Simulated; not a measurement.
Species: the palladium ion Pd5+. Configuration: [Kr] 4d4 5s1 (not the ground configuration). All-electron calculation, scalar-relativistic Kohn-Sham, LDA (Slater exchange, Perdew-Wang correlation), spin-polarised, spherical densities, finite nucleus; open shells are filled with parallel spins first (spin-orbit coupling, left out, can overturn this in heavy ions); Fermi nuclear charge, rms radius 4.5318 fm. Program: a radial shooting solver on a logarithmic mesh with Libxc functionals.

Normalised radial functions P(r) = r R(r), r in bohr:

```
   r/bohr * 3d down, o 4p up, + 5s down (the largest magnitude, 1.7, reaches the edge; | marks zero, & curves that meet)
 0.003283                             &+
 0.004343                             &+
 0.005701                             &+
 0.007543                             & +
 0.009901                             *o+
   0.0131                             *o+
   0.0172                             * &
  0.02275                             * &
  0.02986                             |&  o
  0.03951                             +*   o
  0.05228                            +|  *  o
  0.06862                          +  |    * o
   0.0908                          +  |     o  *
   0.1192                          +  |  o         *
   0.1577                           o +                  *
    0.207                      o      |  +                    *
   0.2739                   o         |    +                     *
   0.3595                      o      |  +                     *
   0.4756                           + | o                *
   0.6243                      +      |          *o
    0.826                       +     |    *            o
    1.084                             + *              o
    1.435                             *        +o
    1.898                             *   o        +
    2.491                             *o         +
    3.297                             &    +
    4.327                             &+
    5.725                             &
```

3d down: eigenvalue -411.92 eV, 0 radial nodes, <r> = 0.357 bohr, 90 % of the charge inside 0.566 bohr. 4p up: eigenvalue -133.25 eV, 2 radial nodes at r = 0.143, 0.456 bohr, <r> = 0.992 bohr, 90 % of the charge inside 1.45 bohr. 5s down (empty): eigenvalue -54.773 eV, 4 radial nodes at r = 0.0401, 0.160, 0.434, 1.08 bohr, <r> = 2.09 bohr, 90 % of the charge inside 2.96 bohr.

Timing: the calculation behind this took 0.29 s of wall time on one thread (processor not recorded).
